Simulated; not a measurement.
A set of 12 reactions (substitution), with CCSD(T)/CBS values in kJ/mol:

```
                                                                      reaction     ΔE
                                 `C/C=C(\F)C=S` + `OCS` → `S=COCS` + `C/C=C\F`   10.9
            `BC(C=O)[SiH2]Cl` + `[SiH3][TeH]` → `O=C[Te][SiH3]` + `BC[SiH2]Cl`   -8.2
                        `CCC=C(C)C` + `OB(O)[TeH]` → `CC[Te]B(O)O` + `C=C(C)C`  -12.2
                                     `Cc1nccs1` + `COCN` → `CNCOC` + `c1cscn1`   48.7
                             `CNC[TeH]` + `O[SiH3]` → `[SiH3]OC[TeH]` + CH₃NH₂   27.3
                                 `C=COBC` + `N[SiH2]S` → `C=CS[SiH2]N` + `CBO`  -39.6
                  `FC[SiH2]Br` + `B[NH][GeH3]` → `B[N]([GeH3])CF` + `[SiH3]Br`   20.3
`CC(C)NB(F)Cl` + `[NH2][In]([Cl])[Cl]` → `CC(C)[NH][In]([Cl])[Cl]` + `NB(F)Cl`    2.8
                                         `CNCF` + `[AsH3]` → `CNC[AsH2]` + H–F  -17.8
                    `C#C[SiH](OC)OC` + `N[SiH3]` → `C#CN[SiH3]` + `CO[SiH2]OC`   99.7
              `C[SiH](O)I` + `O[SiH2]S[SiH3]` → `CO[SiH2]S[SiH3]` + `O[SiH2]I`  109.5
                           `COC(=S)SC` + `COB(O)Cl` → `COB(Cl)OC` + `CSC(O)=S`    8.2
```

Gas-phase electronic energies from the program, PBE0-D4/def2-TZVP geometries. CCSD(T)/CBS adds triple-zeta CCSD(T) − MP2 to the extrapolated MP2 energy (def2 sets, frozen cores). This one scheme is used for every species. Double bonds are as drawn, so ΔE can hold a change between cis and trans. Functionals use def2-TZVPP. B3LYP here is the variant with VWN-RPA as its local correlation; programs differ in this. Elements past krypton have def2 core potentials. For As, Br, Ge, I, In, Te outer-core shells are correlated without core-valence functions, which leaves a few kJ/mol of doubt a bond. Scalar relativity is left out up to krypton. One conformer a species, not always the lowest.

Problem. Give the mean, mean absolute and largest difference (level minus CCSD(T)/CBS, kJ/mol) for: PBE-D4, r2SCAN-D4, PBE0-D4, B3LYP-D4, ωB97X-V, ωB97M-V, r2SCAN, PBE0, B3LYP, HF/def2-TZVPP, CCSD/def2-TZVPP, HF/def2-QZVPP, MP2/def2-QZVPP, CCSD/CBS(def2). (An estimate is asked.)

Solution. Computed: 
```json
{"level": "PBE-D4", "mean": "-2.3", "mean absolute": "6.4", "largest": "-20.9"}
{"level": "r2SCAN-D4", "mean": "0.2", "mean absolute": "5.2", "largest": "18.9"}
{"level": "PBE0-D4", "mean": "0.0", "mean absolute": "4.3", "largest": "-17.7"}
{"level": "B3LYP-D4", "mean": "-1.2", "mean absolute": "6.1", "largest": "17.9"}
{"level": "ωB97X-V", "mean": "0.9", "mean absolute": "7.2", "largest": "19.7"}
{"level": "ωB97M-V", "mean": "1.6", "mean absolute": "4.8", "largest": "15.6"}
{"level": "r2SCAN", "mean": "0.3", "mean absolute": "5.6", "largest": "20.5"}
{"level": "PBE0", "mean": "0.6", "mean absolute": "5.6", "largest": "-19.7"}
{"level": "B3LYP", "mean": "0.0", "mean absolute": "8.6", "largest": "27.7"}
{"level": "HF/def2-TZVPP", "mean": "3.9", "mean absolute": "11.6", "largest": "33.9"}
{"level": "CCSD/def2-TZVPP", "mean": "1.1", "mean absolute": "4.1", "largest": "10.2"}
{"level": "HF/def2-QZVPP", "mean": "3.8", "mean absolute": "11.6", "largest": "33.7"}
{"level": "MP2/def2-QZVPP", "mean": "-0.7", "mean absolute": "3.6", "largest": "-11.3"}
{"level": "CCSD/CBS(def2)", "mean": "1.1", "mean absolute": "1.8", "largest": "5.3"}
```

The largest T1 diagnostic in the set is 0.016, for `S=COCS` (customary mark 0.02).

CCSD(T)/CBS is a level of theory with its own doubt, and the functionals carry their triple-zeta basis error, so these figures describe this set and don't rank the functionals.

Wall times of runs on species here (2 to 18 atoms): PBE-D4/def2-TZVPP single point (48 runs), 0.2 to 12 s each on 2 to 4 threads, plus one NVIDIA H100 GPU for 6 of the runs; B3LYP-D4/def2-TZVPP single point (48 runs), 0.25 to 15 s each on 2 to 4 threads, plus one NVIDIA H100 GPU for 6 of the runs; wB97X-V/def2-TZVPP single point (48 runs), 0.4 to 19 s each on 2 to 4 threads, plus one NVIDIA H100 GPU for 6 of the runs; MP2/def2-QZVPP single point (41 runs), 4.3 to 48 s each on 2 to 4 threads, plus one NVIDIA H100 GPU for 6 of the runs; CCSD(T)/def2-QZVPP single point (7 runs), 0.75 s to 2.5 min each on 2 to 4 threads, plus one NVIDIA H100 GPU for 3 of the runs; PBE0-D4/def2-TZVP vibrational analysis (28 runs), 1.2 s to 3.7 min each on 2 to 4 threads, plus one NVIDIA H100 GPU for one of the runs. They ran on various AMD EPYC, Arm Neoverse and Intel Xeon processors (where recorded). Some hosts and some GPUs were shared with other jobs. The program was a development build.
